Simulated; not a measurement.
Reaction (cleavage of the Ga–Si bond): `C#C[Si](F)(F)[GaH2]` + H–F → `[F][GaH2]` + `C#C[SiH](F)F`

Calculated with an electronic-structure code (gas phase, PBE0-D4/def2-TZVP geometries, no zero-point term in ΔE). CBS: MP2 limit from def2 TZ/QZ plus the TZ coupled-cluster correction, frozen cores. This one scheme is used for every species. DFT in def2-TZVPP. B3LYP here is the variant with VWN-RPA as its local correlation; programs differ in this. HSE06 is defined as in plane-wave codes. For Ga outer-core shells are correlated without core-valence functions, which leaves a few kJ/mol of doubt a bond. Scalar relativity is left out up to krypton.

`C#C[Si](F)(F)[GaH2]`:

```xyz
9

C     0.369    2.526   -0.080
C    -0.217    1.474   -0.156
Si   -0.901   -0.211   -0.213
F    -1.516   -0.437   -1.666
F    -2.136   -0.269    0.792
Ga    0.798   -1.845    0.328
H     0.871    3.466   -0.018
H     1.693   -2.449   -0.809
H     1.040   -2.254    1.821
```

H–F:

Cartesian coordinates in Å:
```
F -0.174 -0.216 -0.367
H 0.174 0.216 0.367
```

`[F][GaH2]`:

Cartesian coordinates in Å:
```
F -0.210 0.384 -1.573
Ga 0.016 -0.030 0.121
H -0.067 -1.555 0.412
H 0.261 1.201 1.040
```

`C#C[SiH](F)F`:

Cartesian coordinates in Å:
```
C 1.328 0.821 -1.203
C 0.527 0.313 -0.460
Si -0.731 -0.417 0.613
F -0.568 -1.990 0.607
F -0.499 0.082 2.097
H 2.042 1.268 -1.858
H -2.100 -0.077 0.203
```

```csv
level,ΔE (kcal/mol),difference from CCSD(T)/CBS
PBE-D4,-20.0,2.7
revPBE-D4,-19.7,3.0
r2SCAN-D4,-24.5,-1.8
PBE0-D4,-20.4,2.3
r2SCAN0-D4,-23.8,-1.1
HSE06-D4,-20.4,2.3
ωB97M-V,-24.4,-1.7
B2PLYP,-26.2,-3.5
r2SCAN,-24.9,-2.2
PBE0,-21.7,1.0
B3LYP,-25.8,-3.1
LC-ωPBE,-24.3,-1.6
CCSD/def2-SVP,-29.1,-6.4
CCSD(T)/def2-SVP,-28.7,-6.0
HF/def2-TZVPP,-30.0,-7.3
HF/def2-QZVPP,-30.6,-7.9
CCSD(T)/CBS,-22.7,0
```

Largest T1 diagnostic among the species: 0.014.

From BLYP to BHLYP (50 % exact exchange), in def2-TZVPP and without D4, ΔE moves by −1.1 kcal/mol. At CCSD(T), def2-SVP lies −6.0 kcal/mol from the extrapolated value and def2-TZVPP −1.3 kcal/mol.

CCSD(T)/CBS has its own doubt, a few kJ/mol and more with outer-core shells, so smaller differences from it don't rank the levels.

Wall-clock times of runs on species here (2 to 9 atoms): revPBE-D4/def2-TZVPP single point (4 runs), 0.15 to 2 s each; r2SCAN-D4/def2-TZVPP single point (4 runs), 0.5 to 4.7 s each; B97M-V/def2-TZVPP single point (4 runs), 0.45 to 8.5 s each; PBE0-D4/def2-TZVP vibrational analysis (4 runs), 1.2 s to 2.2 min each. They ran on 2 to 4 threads of Intel Xeon Platinum 8488C (where recorded). Some hosts were shared, and the program was a development build.
